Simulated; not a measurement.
## Relative energies of C2H6SSi isomers

3 of its isomers, all singlets with charge 0: A = `C1CS[SiH2]1`; B = `CC1[SiH2]S1`; C = `C=C([SiH3])S`.

Shapes, held fixed at every level: PBE0-D4/def2-TZVP. Flexible molecules stand in one conformer, not always the lowest. Programs: an electronic-structure code.

A:

```xyz
10

C    -0.7088    0.2713   -0.3575
C    -0.1024   -1.1421   -0.4734
S     1.1694   -1.1709    0.8752
Si    0.6749    0.9031    0.7461
H    -0.8729    0.7624   -1.3171
H    -1.6570    0.2477    0.1829
H    -0.8194   -1.9487   -0.3197
H     0.3965   -1.2969   -1.4299
H     0.3046    1.5717    2.0221
H     1.6981    1.7513    0.0743
```

B:

```xyz
10

C    -0.8314    0.8103   -0.7414
C    -0.4318   -0.3897    0.0764
Si    1.2224   -0.5640    0.8743
S     0.6324   -1.6590   -0.8007
H     0.0359    1.2799   -1.2096
H    -1.3201    1.5537   -0.1044
H    -1.5307    0.5346   -1.5355
H    -1.2629   -0.8827    0.5768
H     1.3617   -1.2602    2.1729
H     2.2075    0.5259    0.6939
```

C:

```xyz
10

C    -0.6481    1.2612    0.0877
C     0.1373    0.2485   -0.2833
Si    0.0802   -1.3781    0.6473
S     1.2684    0.2964   -1.6199
H    -1.3252    1.1560    0.9279
H    -0.6481    2.2206   -0.4228
H     1.4167   -1.6951    1.2135
H    -0.3138   -2.4811   -0.2667
H    -0.9163   -1.2389    1.7382
H     1.0317    1.5595   -2.0188
```

Electronic energies in kJ/mol, without zero-point or thermal terms.

(1) From chemical knowledge, estimate the order of stability.

Answers

(1) A < B < C in rising energy, over a span of 110 kJ/mol, by CCSD(T)/CBS estimate. All levels agree on that. The B − A difference spans +24.5 to +35.3 kJ/mol over the levels. The CBS estimate extrapolates MP2 from def2-TZVPP and def2-QZVPP and adds CCSD(T) − MP2 in the triple-zeta set, cores frozen.

```json
{"level": "r2SCAN-D4/def2-TZVPP", "kind": "meta-GGA", "B − A": "+24.5", "C − A": "+110.8"}
{"level": "wB97X-V/def2-TZVPP", "kind": "range-separated hybrid", "B − A": "+35.3", "C − A": "+119.7"}
{"level": "B2PLYP/def2-TZVPP", "kind": "double hybrid", "B − A": "+28.2", "C − A": "+102.3"}
{"level": "MP2/def2-SVP", "kind": "perturbation theory", "B − A": "+24.9", "C − A": "+105.7"}
{"level": "MP2/def2-TZVPP", "kind": "perturbation theory", "B − A": "+28.6", "C − A": "+117.0"}
{"level": "CCSD(T)/def2-TZVPP", "kind": "coupled cluster or CI", "B − A": "+31.1", "C − A": "+106.4"}
{"level": "CCSD/def2-TZVPP", "kind": "coupled cluster or CI", "B − A": "+33.6", "C − A": "+107.9"}
{"level": "CCSD(T)/CBS estimate", "kind": "coupled cluster or CI", "B − A": "+30.7", "C − A": "+110.5"}
```

Timing: 18 of the runs behind this (inputs of 10 atoms) took 3.6 s to 3.6 min of wall time each (median 9.8 s), on 2 threads of Arm Neoverse V1 or Arm Neoverse V2. Among them: CCSD(T)/def2-SVP single point (3 runs), 3.6 to 4 s each; r2SCAN-D4/def2-TZVPP single point (3 runs), 7.5 to 8.5 s each; wB97X-V/def2-TZVPP single point (3 runs), 11 to 13 s each; CCSD(T)/def2-TZVPP single point (3 runs), 1.7 to 2 min each; PBE0-D4/def2-TZVP vibrational analysis (3 runs), 2.9 to 3.6 min each. Launch command: `dft run in.yaml --threads 2 --pin off --events-out ev --progress --plain --max-ram 4352MiB`. Each time covers all that its run computed. The hosts were shared, so the times are rough. The program was a development build.
